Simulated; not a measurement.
Nudged elastic band run: CH$_{3}$ClFGaO

Input:

```yaml
crystal:
  periodic: [false, false, false]
  atoms:
    - { symbol: C, position_ang: [-0.432207, -0.537163, 1.114195] }
    - { symbol: O, position_ang: [-0.068159, 0.678154, 0.468016] }
    - { symbol: Ga, position_ang: [0.485466, 0.714957, -1.224853] }
    - { symbol: F, position_ang: [0.596341, -0.802054, -2.117567] }
    - { symbol: Cl, position_ang: [1.032924, 2.54366, -2.171734] }
    - { symbol: H, position_ang: [0.210728, -0.690632, 2.008607] }
    - { symbol: H, position_ang: [-0.33775, -1.434454, 0.463726] }
    - { symbol: H, position_ang: [-1.487353, -0.472469, 1.459621] }
basis:
  gaussian: { orbitals: def2-SVP }
hamiltonian:
  xc: pbe
neb:
  order_check: false
  images: 5
  f_tol: 0.05
  max_iterations: 60
  final_atoms:
    - { symbol: C, position_ang: [-0.65773494, -1.32864591, 0.4615206] }
    - { symbol: O, position_ang: [-0.98129767, -0.14643119, 0.37641016] }
    - { symbol: Ga, position_ang: [0.5373128, 1.26933417, -0.25029516] }
    - { symbol: F, position_ang: [1.76816899, -0.04128671, -0.21240221] }
    - { symbol: Cl, position_ang: [-0.15808734, 1.64831503, -2.27375364] }
    - { symbol: H, position_ang: [0.39272206, -1.64126843, 0.24497622] }
    - { symbol: H, position_ang: [-1.42506864, -2.0863707, 0.75797563] }
    - { symbol: H, position_ang: [0.52397474, 2.32635274, 0.89557939] }
  initial_path:
    images:
      - { positions_ang: [[-0.432207, -0.537163, 1.114195], [-0.068159, 0.678154, 0.468016], [0.485466, 0.714957, -1.224853], [0.596341, -0.802054, -2.117567], [1.032924, 2.54366, -2.171734], [0.210728, -0.690632, 2.008607], [-0.33775, -1.434454, 0.463726], [-1.487353, -0.472469, 1.459621]] }
      - { positions_ang: [[-0.44526073, -0.61195511, 1.10836764], [-0.11223112, 0.61013628, 0.46038605], [0.46764086, 0.71221521, -1.21264395], [0.63295893, -0.80951268, -2.08949881], [0.96000285, 2.54871735, -2.12128021], [0.18759222, -0.73172415, 2.00563165], [-0.30763708, -1.49841658, 0.46327833], [-1.38307593, -0.21946131, 1.38577029]] }
      - { positions_ang: [[-0.45831446, -0.68674722, 1.10254028], [-0.15630323, 0.54211856, 0.45275611], [0.44981572, 0.70947342, -1.20043489], [0.66957687, -0.81697136, -2.06143061], [0.88708169, 2.55377469, -2.07082643], [0.16445643, -0.77281631, 2.0026563], [-0.27752415, -1.56237916, 0.46283066], [-1.27879886, 0.03354637, 1.31191957]] }
      - { positions_ang: [[-0.4713682, -0.76153933, 1.09671293], [-0.20037535, 0.47410084, 0.44512616], [0.43199058, 0.70673163, -1.18822584], [0.7061948, -0.82443003, -2.03336242], [0.81416054, 2.55883204, -2.02037264], [0.14132065, -0.81390846, 1.99968096], [-0.24741123, -1.62634175, 0.46238299], [-1.17452179, 0.28655406, 1.23806886]] }
      - { positions_ang: [[-0.53349044, -0.95057486, 0.88498215], [-0.46068279, 0.26725683, 0.42222083], [0.46709798, 0.89426581, -0.87558228], [1.0601862, -0.56338226, -1.42637568], [0.49007792, 2.25532637, -2.10483297], [0.22512112, -1.08969512, 1.41477938], [-0.6399637, -1.77968473, 0.56091387], [-0.60835628, 0.96648695, 1.1239057]] }
      - { positions_ang: [[-0.59561269, -1.13961038, 0.67325137], [-0.72099023, 0.06041282, 0.3993155], [0.50220539, 1.08179999, -0.56293872], [1.41417759, -0.30233448, -0.81938894], [0.16599529, 1.9518207, -2.18929331], [0.30892159, -1.36548177, 0.8298778], [-1.03251617, -1.93302771, 0.65944475], [-0.04219077, 1.64641985, 1.00974255]] }
      - { positions_ang: [[-0.65773494, -1.32864591, 0.4615206], [-0.98129767, -0.14643119, 0.37641016], [0.5373128, 1.26933417, -0.25029516], [1.76816899, -0.04128671, -0.21240221], [-0.15808734, 1.64831503, -2.27375364], [0.39272206, -1.64126843, 0.24497622], [-1.42506864, -2.0863707, 0.75797563], [0.52397474, 2.32635274, 0.89557939]] }
```

Launched with:

```bash
$ dft run input.yaml --threads 2 --pin off --max-ram 3072MiB --backend cpu --events-out ev --progress --plain --runs-dir out
```

Output, in part (warnings, iteration lines, the closing report on the highest movable image, with atoms numbered from 0):

```
NEB end point (image 0): max|allowed force component| = 1.978e-2 eV/Å (the criterion of neb.relax_end_points is 1.000e-2)
NEB end point (image 6): max|allowed force component| = 3.302e-2 eV/Å (the criterion of neb.relax_end_points is 1.000e-2)
NEB iter   1: max|band force component| = 1.162e1 eV/Å  barrier→ = 8.7062 eV  barrier← = 8.1518 eV  Δτ_max = 0.1994 Å  (282 SCF iters)
NEB iter   2: max|band force component| = 3.489e0 eV/Å  barrier→ = 4.6570 eV  barrier← = 4.1026 eV  Δτ_max = 0.1963 Å  (205 SCF iters)
NEB iter   3: max|band force component| = 3.049e0 eV/Å  barrier→ = 3.9435 eV  barrier← = 3.3891 eV  Δτ_max = 0.2000 Å  (211 SCF iters)
NEB iter   4: max|band force component| = 1.768e0 eV/Å  barrier→ = 4.2480 eV  barrier← = 3.6936 eV  Δτ_max = 0.1946 Å  (213 SCF iters)
NEB iter   5: max|band force component| = 1.711e0 eV/Å  barrier→ = 4.2087 eV  barrier← = 3.6543 eV  Δτ_max = 0.1006 Å  (213 SCF iters)
NEB iter   6: max|band force component| = 1.937e0 eV/Å  barrier→ = 4.1081 eV  barrier← = 3.5537 eV  Δτ_max = 0.0492 Å  (202 SCF iters)
NEB iter   7: max|band force component| = 1.663e0 eV/Å  barrier→ = 3.9710 eV  barrier← = 3.4166 eV  Δτ_max = 0.0486 Å  (192 SCF iters)
NEB iter   8: max|band force component| = 1.765e0 eV/Å  barrier→ = 3.8533 eV  barrier← = 3.2989 eV  Δτ_max = 0.0995 Å  (195 SCF iters)
NEB iter   9: max|band force component| = 2.531e0 eV/Å  barrier→ = 3.5656 eV  barrier← = 3.0112 eV  Δτ_max = 0.0489 Å  (211 SCF iters)
NEB iter  10: max|band force component| = 2.282e0 eV/Å  barrier→ = 3.3827 eV  barrier← = 2.8283 eV  Δτ_max = 0.0973 Å  (198 SCF iters)
NEB iter  11: max|band force component| = 1.127e0 eV/Å  barrier→ = 3.1473 eV  barrier← = 2.5929 eV  Δτ_max = 0.0977 Å  (187 SCF iters)
NEB iter  12: max|band force component| = 9.295e-1 eV/Å  barrier→ = 3.0746 eV  barrier← = 2.5202 eV  Δτ_max = 0.0981 Å  (167 SCF iters)
NEB iter  13: max|band force component| = 6.838e-1 eV/Å  barrier→ = 3.0207 eV  barrier← = 2.4664 eV  Δτ_max = 0.0978 Å  (160 SCF iters)
NEB iter  14: max|band force component| = 6.348e-1 eV/Å  barrier→ = 2.9487 eV  barrier← = 2.3944 eV  Δτ_max = 0.0976 Å  (158 SCF iters)
NEB iter  15: max|band force component| = 8.561e-1 eV/Å  barrier→ = 2.8989 eV  barrier← = 2.3445 eV  Δτ_max = 0.0483 Å  (159 SCF iters)
NEB iter  16: max|band force component| = 9.378e-1 eV/Å  barrier→ = 2.8886 eV  barrier← = 2.3342 eV  Δτ_max = 0.0485 Å  (154 SCF iters)
NEB iter  17: max|band force component| = 9.369e-1 eV/Å  barrier→ = 2.8888 eV  barrier← = 2.3344 eV  Δτ_max = 0.0494 Å  (155 SCF iters)
NEB iter  18: max|band force component| = 9.445e-1 eV/Å  barrier→ = 2.8854 eV  barrier← = 2.3310 eV  Δτ_max = 0.0989 Å  (155 SCF iters)
NEB iter  19: max|band force component| = 7.488e-1 eV/Å  barrier→ = 2.8802 eV  barrier← = 2.3258 eV  Δτ_max = 0.1961 Å  (146 SCF iters)
NEB iter  20: max|band force component| = 6.753e-1 eV/Å  barrier→ = 2.8655 eV  barrier← = 2.3111 eV  Δτ_max = 0.1965 Å  (157 SCF iters)
NEB iter  21: max|band force component| = 5.739e-1 eV/Å  barrier→ = 2.8334 eV  barrier← = 2.2790 eV  Δτ_max = 0.1938 Å  (155 SCF iters)
NEB iter  22: max|band force component| = 6.418e-1 eV/Å  barrier→ = 2.8459 eV  barrier← = 2.2916 eV  Δτ_max = 0.0978 Å  (158 SCF iters)
NEB iter  23: max|band force component| = 1.937e0 eV/Å  barrier→ = 2.8317 eV  barrier← = 2.2773 eV  Δτ_max = 0.0497 Å  (159 SCF iters)
NEB iter  24: max|band force component| = 1.045e0 eV/Å  barrier→ = 2.8075 eV  barrier← = 2.2531 eV  Δτ_max = 0.0982 Å  (152 SCF iters)
NEB iter  25: max|band force component| = 3.648e-1 eV/Å  barrier→ = 2.7681 eV  barrier← = 2.2138 eV  CI = image 3  Δτ_max = 0.1901 Å  (162 SCF iters)
NEB iter  26: max|band force component| = 1.003e0 eV/Å  barrier→ = 2.8638 eV  barrier← = 2.3095 eV  CI = image 3  Δτ_max = 0.0979 Å  (151 SCF iters)
NEB iter  27: max|band force component| = 1.019e0 eV/Å  barrier→ = 2.9304 eV  barrier← = 2.3761 eV  CI = image 3  Δτ_max = 0.1983 Å  (151 SCF iters)
NEB iter  28: max|band force component| = 1.298e0 eV/Å  barrier→ = 3.1207 eV  barrier← = 2.5663 eV  CI = image 3  Δτ_max = 0.1937 Å  (162 SCF iters)
NEB iter  29: max|band force component| = 1.522e0 eV/Å  barrier→ = 3.3217 eV  barrier← = 2.7673 eV  CI = image 3  Δτ_max = 0.1865 Å  (165 SCF iters)
NEB iter  30: max|band force component| = 1.787e0 eV/Å  barrier→ = 3.6177 eV  barrier← = 3.0633 eV  CI = image 3  Δτ_max = 0.1943 Å  (171 SCF iters)
NEB iter  31: max|band force component| = 2.087e0 eV/Å  barrier→ = 3.8696 eV  barrier← = 3.3152 eV  CI = image 3  Δτ_max = 0.2000 Å  (158 SCF iters)
NEB iter  32: max|band force component| = 2.406e0 eV/Å  barrier→ = 3.8444 eV  barrier← = 3.2901 eV  CI = image 3  Δτ_max = 0.1009 Å  (164 SCF iters)
NEB iter  33: max|band force component| = 1.815e0 eV/Å  barrier→ = 3.9220 eV  barrier← = 3.3677 eV  CI = image 3  Δτ_max = 0.2000 Å  (157 SCF iters)
NEB iter  34: max|band force component| = 8.867e-1 eV/Å  barrier→ = 4.1302 eV  barrier← = 3.5758 eV  CI = image 3  Δτ_max = 0.1445 Å  (158 SCF iters)
NEB iter  35: max|band force component| = 6.237e-1 eV/Å  barrier→ = 4.0106 eV  barrier← = 3.4562 eV  CI = image 3  Δτ_max = 0.0954 Å  (160 SCF iters)
NEB iter  36: max|band force component| = 7.478e-1 eV/Å  barrier→ = 3.9774 eV  barrier← = 3.4231 eV  CI = image 3  Δτ_max = 0.0939 Å  (146 SCF iters)
NEB iter  37: max|band force component| = 8.675e-1 eV/Å  barrier→ = 3.9198 eV  barrier← = 3.3654 eV  CI = image 3  Δτ_max = 0.0862 Å  (147 SCF iters)
NEB iter  38: max|band force component| = 7.828e-1 eV/Å  barrier→ = 3.8663 eV  barrier← = 3.3119 eV  CI = image 3  Δτ_max = 0.1946 Å  (156 SCF iters)
NEB iter  39: max|band force component| = 1.317e0 eV/Å  barrier→ = 3.8118 eV  barrier← = 3.2575 eV  CI = image 3  Δτ_max = 0.1002 Å  (160 SCF iters)
NEB iter  40: max|band force component| = 1.244e0 eV/Å  barrier→ = 3.7803 eV  barrier← = 3.2260 eV  CI = image 3  Δτ_max = 0.1014 Å  (152 SCF iters)
NEB iter  41: max|band force component| = 4.959e-1 eV/Å  barrier→ = 3.7570 eV  barrier← = 3.2026 eV  CI = image 3  Δτ_max = 0.1184 Å  (151 SCF iters)
NEB iter  42: max|band force component| = 2.019e-1 eV/Å  barrier→ = 3.7460 eV  barrier← = 3.1916 eV  CI = image 3  Δτ_max = 0.0890 Å  (150 SCF iters)
NEB iter  43: max|band force component| = 2.157e-1 eV/Å  barrier→ = 3.7373 eV  barrier← = 3.1829 eV  CI = image 3  Δτ_max = 0.0452 Å  (150 SCF iters)
NEB iter  44: max|band force component| = 2.487e-1 eV/Å  barrier→ = 3.7303 eV  barrier← = 3.1759 eV  CI = image 3  Δτ_max = 0.0223 Å  (151 SCF iters)
NEB iter  45: max|band force component| = 8.559e-2 eV/Å  barrier→ = 3.7270 eV  barrier← = 3.1726 eV  CI = image 3  Δτ_max = 0.0450 Å  (143 SCF iters)
NEB iter  46: max|band force component| = 1.037e-1 eV/Å  barrier→ = 3.7208 eV  barrier← = 3.1664 eV  CI = image 3  Δτ_max = 0.0449 Å  (150 SCF iters)
NEB iter  47: max|band force component| = 6.602e-1 eV/Å  barrier→ = 3.7156 eV  barrier← = 3.1613 eV  CI = image 3  Δτ_max = 0.0224 Å  (149 SCF iters)
NEB iter  48: max|band force component| = 3.030e-1 eV/Å  barrier→ = 3.7133 eV  barrier← = 3.1590 eV  CI = image 3  Δτ_max = 0.0449 Å  (152 SCF iters)
NEB iter  49: max|band force component| = 1.440e-1 eV/Å  barrier→ = 3.7111 eV  barrier← = 3.1567 eV  CI = image 3  Δτ_max = 0.0885 Å  (148 SCF iters)
NEB iter  50: max|band force component| = 2.726e-1 eV/Å  barrier→ = 3.7100 eV  barrier← = 3.1556 eV  CI = image 3  Δτ_max = 0.0372 Å  (148 SCF iters)
NEB iter  51: max|band force component| = 6.476e-2 eV/Å  barrier→ = 3.7089 eV  barrier← = 3.1545 eV  CI = image 3  Δτ_max = 0.0260 Å  (149 SCF iters)
NEB iter  52: max|band force component| = 4.361e-2 eV/Å  barrier→ = 3.7084 eV  barrier← = 3.1540 eV  CI = image 3  Δτ_max = 0.0000 Å  (319 SCF iters)
Total energy: -70715.26352956 eV, -2598.7380021841 hartree
Atom 0 at    -0.567112    -0.884529     1.186422 Å, force     0.017073    -0.011672     0.018167 eV/Å
Atom 1 at    -0.141660     0.444517     0.590679 Å, force    -0.007902    -0.024416     0.035591 eV/Å
Atom 2 at     0.802693     0.856807    -1.056373 Å, force    -0.001923     0.005887    -0.013474 eV/Å
Atom 3 at     1.434857    -0.637600    -1.774716 Å, force    -0.003815    -0.000735    -0.000734 eV/Å
Atom 4 at     0.165013     2.526063    -2.288468 Å, force     0.002922     0.003310     0.003129 eV/Å
Atom 5 at     0.162066    -1.207296     1.952987 Å, force     0.002104     0.001566    -0.003835 eV/Å
Atom 6 at    -0.750428    -1.639282     0.398728 Å, force    -0.002088     0.003500    -0.002689 eV/Å
Atom 7 at    -1.105439     0.541319     0.990752 Å, force    -0.006372     0.022559    -0.036156 eV/Å
Dipole moment:    -0.060328     0.122815     0.289209 e Å
```

The run converged. Neighbouring images differ by up to 3.3 eV, so the band resolves the path poorly. A vibrational analysis at the climbing image gives one clearly imaginary mode, 1274i cm⁻¹: a first-order saddle point. The orbitals stay closed-shell, which can raise the energy where a bond breaks towards radicals; this wasn't checked here.

Final band (atoms are numbered from 1 in the order of the input):

| image | path coordinate (Å) | energy (eV) | C1–H8 (Å) | Ga3–H8 (Å) |
| --- | --- | --- | --- | --- |
| 0 | 0.00 | 0.00 | 1.11 | 3.54 |
| 1 | 0.89 | 0.02 | 1.11 | 3.67 |
| 2 | 1.79 | 0.45 | 1.11 | 3.33 |
| 3 | 2.68 | 3.71 | 1.54 | 2.82 |
| 4 | 4.65 | 1.66 | 2.64 | 1.57 |
| 5 | 6.62 | 0.83 | 3.21 | 1.56 |
| 6 | 8.59 | 0.55 | 3.87 | 1.56 |

Run time: 4.2 min on 2 threads of Intel(R) Xeon(R) 6975P-C (Granite Rapids) (shared host), peak memory 0.23 GiB.
